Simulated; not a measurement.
The gradient vanishes at this geometry of TiO(OH)2 (point group Cs).

```xyz
6

Ti    -0.3043     0.0000     0.2327
O     -1.3377     0.0000     1.4606
O     -1.0580     0.0000    -1.4386
H     -0.7258     0.0000    -2.3362
O      1.4758     0.0000     0.6245
H      1.9501     0.0000     1.4568
```
Charge 0, spin multiplicity 1.

Q: Minimum or saddle, according to PBE0/def2-TZVP, restricted?

A: Minimum. Vibrational wavenumbers (cm⁻¹): 53, 178, 257, 352, 453, 512 (the lowest ones). Another start of this set ends 2.54 kcal/mol lower at this level (trigonal planar; that end against this one: another conformation or arrangement; Cs).
